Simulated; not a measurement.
Ideal-gas functions of ClFHOSV, SMILES `[OH][V]([F])(=[S])[Cl]` at 298.15 K and 1 bar, from a frequency run at PBE0-D4/def2-TZVP.

Molar mass 154.47 g/mol, point group C1 (symmetry number 1), electronic degeneracy 1, moments of inertia 191.311, 267.264, 310.33 u Å². Harmonic wavenumbers (cm⁻¹, unscaled): 163, 174, 212, 228, 246, 382, 474, 608, 664, 773, 826, 3879.

Use S(trans) = R[1.5 ln M + 2.5 ln T − 1.1517]; rotational temperatures θ = 24.2544 K / I; S(rot) = R[ln(√π/σ · √(T³/θAθBθC)) + 1.5]; for each mode x = 1.438777 ν̃/T, S = R[x/(eˣ − 1) − ln(1 − e⁻ˣ)] and H = RT x/(eˣ − 1); 1 cm⁻¹ = 0.0119627 kJ/mol; R = 8.31446 J/(mol·K).

By hand: the entropy, in J/(mol·K).

Translation 171.7. Rotation: θ = 0.1268, 0.0908, 0.0782 K, giving 117.4. Vibration, mode by mode: 10.52, 10.01, 8.48, 7.93, 7.36, 4.31, 3.04, 1.82, 1.47, 0.96, 0.78, 0.00, in all 56.7. Electronic 0.0. Sum 345.8 J/(mol·K).

By hand: H − E and G − E in kJ/mol, counted from the electronic energy.

Zero-point energy ½ × 8629 × 0.0119627 = 51.6; thermal vibration 9.9; translation, rotation and pV give 4 RT = 9.9. H − E = 71.4 kJ/mol, and G − E = 71.4 − 298.15 × 345.8/1000 = -31.7 kJ/mol.

Vibration gives 16 % of the entropy. The sum counts one conformer and one mirror image; others add a mixing term.

Wall times of runs on this molecule (6 atoms): PBE0-D4/def2-TZVP relaxation, 19 s; PBE0-D4/def2-TZVP vibrational analysis, 58 s. They ran on 4 threads of Intel Xeon 6975P-C. The hosts were shared, and the program was a development build.
